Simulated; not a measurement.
Molecular dynamics of CH6BClS

The input (input.yaml):

```yaml
crystal:
  periodic: [false, false, false]
  atoms:
    - { symbol: B, position_ang: [0.024157, 0.434781, 0.044245] }
    - { symbol: Cl, position_ang: [-0.072297, -0.582984, 2.011484] }
    - { symbol: C, position_ang: [1.38755, 0.052481, -0.64509] }
    - { symbol: H, position_ang: [1.424731, -1.024377, -0.90789] }
    - { symbol: H, position_ang: [1.471382, 0.621334, -1.598093] }
    - { symbol: H, position_ang: [2.283939, 0.289872, -0.035914] }
    - { symbol: H, position_ang: [-1.059266, 0.131255, -0.412195] }
    - { symbol: S, position_ang: [-0.144199, 2.213556, 0.832407] }
    - { symbol: H, position_ang: [1.179877, 2.429819, 1.088216] }
    - { symbol: H, position_ang: [-0.211574, 0.910962, 1.975229] }
basis:
  gaussian: { orbitals: def2-SVP }
hamiltonian:
  xc: pbe
md:
  timestep: 0.5
  n_steps: 200
  ensemble: nve
  temperature: 300.0
  initial_velocities: maxwell_boltzmann
  seed: 11492
```

Launched with:

```bash
$ dft run input.yaml --threads 2 --pin off --max-ram 3072MiB --backend cpu --events-out ev --progress --plain --runs-dir out
```

It starts at the highest image of a converged band, a first-order saddle point between two minima.

Output, in part (one step line in 7, the closing report, with atoms numbered from 0):

```
md step     0: t =     0.00 fs  T =   300.0 K  F+E_penalty+E_count = -25148.36816408 eV  E_kin = 0.310224 eV  conserved = -25148.05794008 eV  (28 SCF iters)
md step     7: t =     3.50 fs  T =   120.3 K  F+E_penalty+E_count = -25148.18008001 eV  E_kin = 0.124357 eV  conserved = -25148.05572264 eV  (31 SCF iters)
md step    14: t =     7.00 fs  T =   139.4 K  F+E_penalty+E_count = -25148.20119028 eV  E_kin = 0.144151 eV  conserved = -25148.05703930 eV  (31 SCF iters)
md step    21: t =    10.50 fs  T =   141.0 K  F+E_penalty+E_count = -25148.20258796 eV  E_kin = 0.145757 eV  conserved = -25148.05683094 eV  (29 SCF iters)
md step    28: t =    14.00 fs  T =   152.1 K  F+E_penalty+E_count = -25148.21367941 eV  E_kin = 0.157335 eV  conserved = -25148.05634434 eV  (28 SCF iters)
md step    35: t =    17.50 fs  T =   146.8 K  F+E_penalty+E_count = -25148.20854756 eV  E_kin = 0.151808 eV  conserved = -25148.05673960 eV  (28 SCF iters)
md step    42: t =    21.00 fs  T =   218.9 K  F+E_penalty+E_count = -25148.28355538 eV  E_kin = 0.226361 eV  conserved = -25148.05719470 eV  (28 SCF iters)
md step    49: t =    24.50 fs  T =   172.3 K  F+E_penalty+E_count = -25148.23428820 eV  E_kin = 0.178127 eV  conserved = -25148.05616138 eV  (28 SCF iters)
md step    56: t =    28.00 fs  T =   147.3 K  F+E_penalty+E_count = -25148.20925295 eV  E_kin = 0.152343 eV  conserved = -25148.05690985 eV  (29 SCF iters)
md step    63: t =    31.50 fs  T =   113.0 K  F+E_penalty+E_count = -25148.17302798 eV  E_kin = 0.116837 eV  conserved = -25148.05619053 eV  (29 SCF iters)
md step    70: t =    35.00 fs  T =   166.5 K  F+E_penalty+E_count = -25148.22823838 eV  E_kin = 0.172153 eV  conserved = -25148.05608578 eV  (28 SCF iters)
md step    77: t =    38.50 fs  T =   251.6 K  F+E_penalty+E_count = -25148.31764169 eV  E_kin = 0.260173 eV  conserved = -25148.05746842 eV  (28 SCF iters)
md step    84: t =    42.00 fs  T =   131.3 K  F+E_penalty+E_count = -25148.19131452 eV  E_kin = 0.135774 eV  conserved = -25148.05554095 eV  (29 SCF iters)
md step    91: t =    45.50 fs  T =   256.2 K  F+E_penalty+E_count = -25148.32204273 eV  E_kin = 0.264924 eV  conserved = -25148.05711912 eV  (28 SCF iters)
md step    98: t =    49.00 fs  T =   192.7 K  F+E_penalty+E_count = -25148.25534149 eV  E_kin = 0.199264 eV  conserved = -25148.05607795 eV  (28 SCF iters)
md step   105: t =    52.50 fs  T =   289.3 K  F+E_penalty+E_count = -25148.35599183 eV  E_kin = 0.299154 eV  conserved = -25148.05683800 eV  (28 SCF iters)
md step   112: t =    56.00 fs  T =   247.2 K  F+E_penalty+E_count = -25148.31171508 eV  E_kin = 0.255591 eV  conserved = -25148.05612450 eV  (28 SCF iters)
md step   119: t =    59.50 fs  T =   386.4 K  F+E_penalty+E_count = -25148.45719679 eV  E_kin = 0.399569 eV  conserved = -25148.05762797 eV  (28 SCF iters)
md step   126: t =    63.00 fs  T =   296.8 K  F+E_penalty+E_count = -25148.36296553 eV  E_kin = 0.306896 eV  conserved = -25148.05606904 eV  (29 SCF iters)
md step   133: t =    66.50 fs  T =   390.2 K  F+E_penalty+E_count = -25148.46117949 eV  E_kin = 0.403505 eV  conserved = -25148.05767487 eV  (28 SCF iters)
md step   140: t =    70.00 fs  T =   341.2 K  F+E_penalty+E_count = -25148.40912497 eV  E_kin = 0.352873 eV  conserved = -25148.05625208 eV  (29 SCF iters)
md step   147: t =    73.50 fs  T =   418.5 K  F+E_penalty+E_count = -25148.48957130 eV  E_kin = 0.432756 eV  conserved = -25148.05681569 eV  (29 SCF iters)
md step   154: t =    77.00 fs  T =   444.8 K  F+E_penalty+E_count = -25148.51730855 eV  E_kin = 0.459987 eV  conserved = -25148.05732196 eV  (28 SCF iters)
md step   161: t =    80.50 fs  T =   379.1 K  F+E_penalty+E_count = -25148.44827038 eV  E_kin = 0.391981 eV  conserved = -25148.05628951 eV  (28 SCF iters)
md step   168: t =    84.00 fs  T =   477.3 K  F+E_penalty+E_count = -25148.55107848 eV  E_kin = 0.493559 eV  conserved = -25148.05751937 eV  (29 SCF iters)
md step   175: t =    87.50 fs  T =   413.4 K  F+E_penalty+E_count = -25148.48371218 eV  E_kin = 0.427530 eV  conserved = -25148.05618221 eV  (28 SCF iters)
md step   182: t =    91.00 fs  T =   528.4 K  F+E_penalty+E_count = -25148.60412293 eV  E_kin = 0.546457 eV  conserved = -25148.05766605 eV  (28 SCF iters)
md step   189: t =    94.50 fs  T =   465.2 K  F+E_penalty+E_count = -25148.53711333 eV  E_kin = 0.481025 eV  conserved = -25148.05608859 eV  (28 SCF iters)
md step   196: t =    98.00 fs  T =   567.5 K  F+E_penalty+E_count = -25148.64414192 eV  E_kin = 0.586846 eV  conserved = -25148.05729548 eV  (28 SCF iters)
md step   200: t =   100.00 fs  T =   472.7 K  F+E_penalty+E_count = -25148.54498991 eV  E_kin = 0.488842 eV  conserved = -25148.05614770 eV  (27 SCF iters)
Total energy: -25148.54502195 eV, -924.1919832607 hartree
Atom 0 at     0.038579     0.898614    -0.367684 Å, force     0.627413    -0.024222     0.058670 eV/Å
Atom 1 at    -0.108552    -0.952930     2.374189 Å, force    -0.377617     1.680062    -0.187046 eV/Å
Atom 2 at     1.393461     0.230266    -0.750941 Å, force    -1.370707    -0.422348    -0.766433 eV/Å
Atom 3 at     1.231866    -0.858394    -0.750248 Å, force     0.096660    -0.354799     0.127776 eV/Å
Atom 4 at     1.608038     0.450512    -1.815511 Å, force     0.160119     0.228098    -0.110042 eV/Å
Atom 5 at     2.211571     0.480157    -0.121268 Å, force     1.386684     0.401727     0.754418 eV/Å
Atom 6 at    -0.974384     0.405562    -0.761760 Å, force    -0.611988     0.139325    -0.147811 eV/Å
Atom 7 at    -0.103781     2.397392     0.623176 Å, force    -1.593756    -0.106480    -0.144576 eV/Å
Atom 8 at     1.154611     2.562074     0.978659 Å, force     1.302451     0.114018     0.218018 eV/Å
Atom 9 at    -0.378194     0.389793     2.157215 Å, force     0.380742    -1.655381     0.197027 eV/Å
Dipole moment:     0.260466     0.244745    -0.131044 e Å
```

The run went to its last step. The conserved energy stayed within 0.25 meV per atom of its start (net change 0.18 meV per atom), so the integration is sound. The kinetic energy rose, since the run started high on the potential surface and went downhill. It ends in pieces (CH5BS + ClH), so much of that is their flight and rotation, not heat. A run of 0.1 ps of so small a system gives no equilibrium averages. The orbitals stay closed-shell, which can raise the energy where a bond breaks towards radicals; this wasn't checked here.

Between its relaxed ends the band would form Cl2–H10 and break B1–Cl2, S8–H10. These pairs go: Cl2–H10 1.50 → 1.39 Å, B1–Cl2 2.22 → 3.31 Å, S8–H10 1.73 → 2.54 Å. In the last frame they stand as after the step (other bonds may differ from the relaxed reactants and products). It ends as CH5BS + ClH. Pairs count as bonded within 1.25 times the sum of covalent radii (0.12 Å more for H–H).

Last frame:

```xyz
10
Properties=species:S:1:pos:R:3
B 0.039 0.899 -0.368
Cl -0.109 -0.953 2.374
C 1.393 0.230 -0.751
H 1.232 -0.858 -0.750
H 1.608 0.451 -1.815
H 2.212 0.480 -0.121
H -0.974 0.406 -0.762
S -0.104 2.397 0.623
H 1.155 2.562 0.979
H -0.378 0.390 2.157
```

Run time: 6.2 min on 2 threads of Intel(R) Xeon(R) Platinum 8259CL CPU @ 2.50GHz (Skylake/Cascade Lake), on a shared host, peak memory 0.15 GiB.
